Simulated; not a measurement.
Harmonic vibrations of C2H3FNSi (`C[Si](F)C#N`) radical by finite differences.

```yaml
crystal:
  periodic: [false, false, false]
  atoms:
    - {symbol: C, position_ang: [-0.720071, -0.694714, 0.614586]}
    - {symbol: Si, position_ang: [0.648158, 0.537442, 0.407396]}
    - {symbol: F, position_ang: [2.073131, -0.168594, 0.549192]}
    - {symbol: C, position_ang: [0.585762, 1.270804, -1.285939]}
    - {symbol: N, position_ang: [0.501086, 1.829683, -2.291991]}
    - {symbol: H, position_ang: [-0.589714, -1.510998, -0.101938]}
    - {symbol: H, position_ang: [-0.723730, -1.107282, 1.624658]}
    - {symbol: H, position_ang: [-1.682420, -0.213441, 0.428135]}
basis:
  gaussian: {orbitals: def2-TZVP}
magnetization: {spin_polarized: true, initial_magnetization: 1}
hamiltonian: {xc: pbe0, dispersion: d4}
phonons: {temperatures: {t_min: 298.15, t_max: 900, t_step: 200}}
```

```sh
$ dft run in.yaml --threads 4 --pin off --events-out ev --progress --plain --max-ram 10444MiB
```

Output, abridged:

```
Functional definition: PBE0
mean field -14200.27677377 eV, -521.8505461428 hartree, gradient 2.8e-5 eV, S^2 0.752753; 0 other end points of the search recorded, 0 dependent functions left out
mean field -14200.27662436 eV, -521.8505406521 hartree, gradient 1.5e-6 eV, S^2 0.752750; 0 other end points of the search recorded, 0 dependent functions left out
mean field -14200.27665495 eV, -521.8505417761 hartree, gradient 1.6e-6 eV, S^2 0.752756; 0 other end points of the search recorded, 0 dependent functions left out
mean field -14200.27661139 eV, -521.8505401752 hartree, gradient 2.9e-6 eV, S^2 0.752751; 0 other end points of the search recorded, 0 dependent functions left out
mean field -14200.27666216 eV, -521.8505420410 hartree, gradient 2.0e-6 eV, S^2 0.752755; 0 other end points of the search recorded, 0 dependent functions left out
mean field -14200.27663320 eV, -521.8505409767 hartree, gradient 1.6e-6 eV, S^2 0.752756; 0 other end points of the search recorded, 0 dependent functions left out
mean field -14200.27660044 eV, -521.8505397731 hartree, gradient 1.6e-6 eV, S^2 0.752751; 0 other end points of the search recorded, 0 dependent functions left out
mean field -14200.27664985 eV, -521.8505415887 hartree, gradient 2.4e-6 eV, S^2 0.752755; 0 other end points of the search recorded, 0 dependent functions left out
mean field -14200.27665659 eV, -521.8505418364 hartree, gradient 2.6e-6 eV, S^2 0.752751; 0 other end points of the search recorded, 0 dependent functions left out
mean field -14200.27669717 eV, -521.8505433277 hartree, gradient 1.7e-6 eV, S^2 0.752760; 0 other end points of the search recorded, 0 dependent functions left out
mean field -14200.27669804 eV, -521.8505433599 hartree, gradient 1.9e-6 eV, S^2 0.752746; 0 other end points of the search recorded, 0 dependent functions left out
mean field -14200.27672151 eV, -521.8505442224 hartree, gradient 9.8e-7 eV, S^2 0.752732; 0 other end points of the search recorded, 0 dependent functions left out
mean field -14200.27669662 eV, -521.8505433076 hartree, gradient 2.9e-6 eV, S^2 0.752775; 0 other end points of the search recorded, 0 dependent functions left out
mean field -14200.27670879 eV, -521.8505437547 hartree, gradient 1.7e-6 eV, S^2 0.752754; 0 other end points of the search recorded, 0 dependent functions left out
mean field -14200.27666746 eV, -521.8505422358 hartree, gradient 2.3e-6 eV, S^2 0.752752; 0 other end points of the search recorded, 0 dependent functions left out
mean field -14200.27674353 eV, -521.8505450314 hartree, gradient 2.5e-6 eV, S^2 0.752754; 0 other end points of the search recorded, 0 dependent functions left out
mean field -14200.27675573 eV, -521.8505454797 hartree, gradient 2.4e-6 eV, S^2 0.752753; 0 other end points of the search recorded, 0 dependent functions left out
mean field -14200.27677184 eV, -521.8505460717 hartree, gradient 2.8e-6 eV, S^2 0.752756; 0 other end points of the search recorded, 0 dependent functions left out
mean field -14200.27676278 eV, -521.8505457389 hartree, gradient 2.9e-6 eV, S^2 0.752750; 0 other end points of the search recorded, 0 dependent functions left out
mean field -14200.27676729 eV, -521.8505459045 hartree, gradient 1.5e-6 eV, S^2 0.752755; 0 other end points of the search recorded, 0 dependent functions left out
mean field -14200.27674769 eV, -521.8505451844 hartree, gradient 1.5e-6 eV, S^2 0.752751; 0 other end points of the search recorded, 0 dependent functions left out
mean field -14200.27668699 eV, -521.8505429535 hartree, gradient 1.4e-6 eV, S^2 0.752724; 0 other end points of the search recorded, 0 dependent functions left out
mean field -14200.27664460 eV, -521.8505413960 hartree, gradient 1.2e-6 eV, S^2 0.752783; 0 other end points of the search recorded, 0 dependent functions left out
mean field -14200.27643046 eV, -521.8505335263 hartree, gradient 1.1e-6 eV, S^2 0.752801; 0 other end points of the search recorded, 0 dependent functions left out
mean field -14200.27644644 eV, -521.8505341136 hartree, gradient 2.4e-6 eV, S^2 0.752707; 0 other end points of the search recorded, 0 dependent functions left out
mean field -14200.27676785 eV, -521.8505459252 hartree, gradient 1.8e-6 eV, S^2 0.752751; 0 other end points of the search recorded, 0 dependent functions left out
mean field -14200.27677047 eV, -521.8505460215 hartree, gradient 1.6e-6 eV, S^2 0.752756; 0 other end points of the search recorded, 0 dependent functions left out
mean field -14200.27669617 eV, -521.8505432909 hartree, gradient 2.4e-6 eV, S^2 0.752776; 0 other end points of the search recorded, 0 dependent functions left out
mean field -14200.27667137 eV, -521.8505423798 hartree, gradient 9.7e-7 eV, S^2 0.752731; 0 other end points of the search recorded, 0 dependent functions left out
mean field -14200.27645511 eV, -521.8505344320 hartree, gradient 1.5e-6 eV, S^2 0.752722; 0 other end points of the search recorded, 0 dependent functions left out
mean field -14200.27651400 eV, -521.8505365962 hartree, gradient 2.7e-6 eV, S^2 0.752785; 0 other end points of the search recorded, 0 dependent functions left out
mean field -14200.27675876 eV, -521.8505455913 hartree, gradient 2.6e-6 eV, S^2 0.752754; 0 other end points of the search recorded, 0 dependent functions left out
mean field -14200.27676328 eV, -521.8505457572 hartree, gradient 8.8e-7 eV, S^2 0.752752; 0 other end points of the search recorded, 0 dependent functions left out
mean field -14200.27670869 eV, -521.8505437512 hartree, gradient 1.8e-6 eV, S^2 0.752754; 0 other end points of the search recorded, 0 dependent functions left out
mean field -14200.27671361 eV, -521.8505439318 hartree, gradient 1.9e-6 eV, S^2 0.752753; 0 other end points of the search recorded, 0 dependent functions left out
mean field -14200.27672578 eV, -521.8505443792 hartree, gradient 2.4e-6 eV, S^2 0.752753; 0 other end points of the search recorded, 0 dependent functions left out
mean field -14200.27671873 eV, -521.8505441199 hartree, gradient 2.0e-6 eV, S^2 0.752753; 0 other end points of the search recorded, 0 dependent functions left out
mean field -14200.27675754 eV, -521.8505455464 hartree, gradient 2.7e-6 eV, S^2 0.752753; 0 other end points of the search recorded, 0 dependent functions left out
mean field -14200.27676598 eV, -521.8505458563 hartree, gradient 1.4e-6 eV, S^2 0.752754; 0 other end points of the search recorded, 0 dependent functions left out
mean field -14200.27674867 eV, -521.8505452205 hartree, gradient 1.5e-6 eV, S^2 0.752753; 0 other end points of the search recorded, 0 dependent functions left out
mean field -14200.27674741 eV, -521.8505451739 hartree, gradient 1.5e-6 eV, S^2 0.752753; 0 other end points of the search recorded, 0 dependent functions left out
mean field -14200.27668104 eV, -521.8505427350 hartree, gradient 1.5e-6 eV, S^2 0.752753; 0 other end points of the search recorded, 0 dependent functions left out
mean field -14200.27668214 eV, -521.8505427754 hartree, gradient 2.6e-6 eV, S^2 0.752753; 0 other end points of the search recorded, 0 dependent functions left out
mean field -14200.27668559 eV, -521.8505429022 hartree, gradient 2.3e-6 eV, S^2 0.752754; 0 other end points of the search recorded, 0 dependent functions left out
mean field -14200.27669356 eV, -521.8505431951 hartree, gradient 2.1e-6 eV, S^2 0.752753; 0 other end points of the search recorded, 0 dependent functions left out
mean field -14200.27674441 eV, -521.8505450637 hartree, gradient 1.3e-6 eV, S^2 0.752754; 0 other end points of the search recorded, 0 dependent functions left out
mean field -14200.27674403 eV, -521.8505450496 hartree, gradient 1.2e-6 eV, S^2 0.752753; 0 other end points of the search recorded, 0 dependent functions left out
mean field -14200.27675955 eV, -521.8505456201 hartree, gradient 1.3e-6 eV, S^2 0.752753; 0 other end points of the search recorded, 0 dependent functions left out
mean field -14200.27675736 eV, -521.8505455396 hartree, gradient 2.6e-6 eV, S^2 0.752753; 0 other end points of the search recorded, 0 dependent functions left out
Total energy: -14200.41496435 eV, -521.8556245528 hartree
Atom 0 at    -0.720071    -0.694714     0.614586 Å, force    -0.000216    -0.004336     0.001935 eV/Å
Atom 1 at     0.648158     0.537442     0.407396 Å, force    -0.002367     0.000395     0.000817 eV/Å
Atom 2 at     2.073131    -0.168594     0.549192 Å, force     0.001130    -0.000557    -0.001626 eV/Å
Atom 3 at     0.585762     1.270804    -1.285939 Å, force     0.001804     0.002997     0.001755 eV/Å
Atom 4 at     0.501086     1.829683    -2.291991 Å, force    -0.000922    -0.002223    -0.000937 eV/Å
Atom 5 at    -0.589714    -1.510998    -0.101938 Å, force     0.000463     0.001092     0.000508 eV/Å
Atom 6 at    -0.723730    -1.107282     1.624658 Å, force    -0.000513     0.001292    -0.001510 eV/Å
Atom 7 at    -1.682420    -0.213441     0.428135 Å, force     0.000623     0.001341    -0.000942 eV/Å
Dipole moment:    -0.353284    -0.378614     0.614119 e Å
Vibrations: 124.65 138.86 176.67 233.43 360.09 376.32 567.80 716.59 785.54 801.80 912.11 1268.87 1431.27 1439.75 2301.95 3050.61 3139.60 3155.81 cm⁻¹, zero-point energy 1.300702 eV
```

Hardware: 4 threads of an Intel Xeon on a shared host. Wall time 73 s, peak host memory 0.5 GiB.
